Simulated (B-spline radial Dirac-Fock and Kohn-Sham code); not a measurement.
# The K-LL Auger spectrum of Bk⁶⁶⁺

System: Bk⁶⁶⁺, configuration 1s2 2s2 2p6 3s2 3p6 3d10 4s2 4p1.

Input file task.json (cfg lists n, l and occupation; rrms is the nuclear radius in fm):

```json
{"items": [{
  "Z": 97,
  "q": 66,
  "cfg": [[1, 0, 2], [2, 0, 2], [2, 1, 6], [3, 0, 2], [3, 1, 6], [3, 2, 10], [4, 0, 2], [4, 1, 1]],
  "A": 247,
  "rrms": 5.8153,
  "do": ["binding", "quiet", "double"]
}]}
```

Command: `python xray_run.py task.json out`

Model: ΔSCF Dirac-Fock with Breit, self-energy and vacuum polarisation, finite nucleus, configuration average. Program: a radial atomic solver. The two-hole levels come from diagonalising the Coulomb interaction among the jj configurations; intensities are independent-particle Coulomb rates. Kinetic energies are from the vacuum level. Correlation and solid-state effects are left out. Open outer shells are spectators and are not coupled to the holes. The rates lack the Breit term, which in heavy atoms raises K-L1L1 and K-L1L2. Labels follow the leading weight; the literature often keeps the label of the LS limit.

```
kinetic energy (eV)  J  leading jj holes (weight)  leading LS term (weight)  intensity (%)
            76393.4  0                L1L1 (1.00)                ¹S0 (1.00)           17.1
            77269.7  1                L1L2 (1.00)                ³P1 (0.65)           24.9
            77327.7  0                L1L2 (1.00)                ³P0 (1.00)            4.8
            78033.9  0                L2L2 (1.00)                ³P0 (0.66)            2.3
            82220.6  1                L1L3 (1.00)                ¹P1 (0.65)           10.1
            82338.8  2                L1L3 (1.00)                ³P2 (1.00)            3.2
            83089.1  2                L2L3 (1.00)                ¹D2 (0.67)           28.9
            83122.9  1                L2L3 (1.00)                ³P1 (1.00)            0.2
            88036.6  0                L3L3 (1.00)                ¹S0 (0.66)            0.7
            88107.0  2                L3L3 (1.00)                ³P2 (0.67)            7.8
```

The strongest line, by its leading LS label ¹D2, lies at 83089.1 eV. The mean weight of the leading component is 1.00 in jj and 0.80 in LS coupling, so jj labels describe these levels better.

Values without a named source are computed, but for edge energies of neutral atoms, which are taken from tables.
